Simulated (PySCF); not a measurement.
**Electron correlation in F³⁺ (fluorine, charge +3)**

[He] 2s2 2p2, high-spin 3P determinant. Calculation: PySCF 2.14, in def2-QZVPPD (8s5p4d2f1g, 66 functions); no relativity, point nucleus. Frozen: nothing; 6 electrons correlated.

```csv
level,correlation energy (mhartree)
CCSD,-129.33
(T),-1.48
CCSD(T),-130.81
```

Diagnostics: T1 = 0.0031, D1 = 0.0079, largest double amplitude 0.120.

Q: Is a single reference adequate?

A: Mostly. T1 lies below 0.03, but a double amplitude of this size points to a near-degeneracy that CCSD handles and MP2 describes poorly.

This basis was not built for core-valence correlation, so the inner-shell part is incomplete.
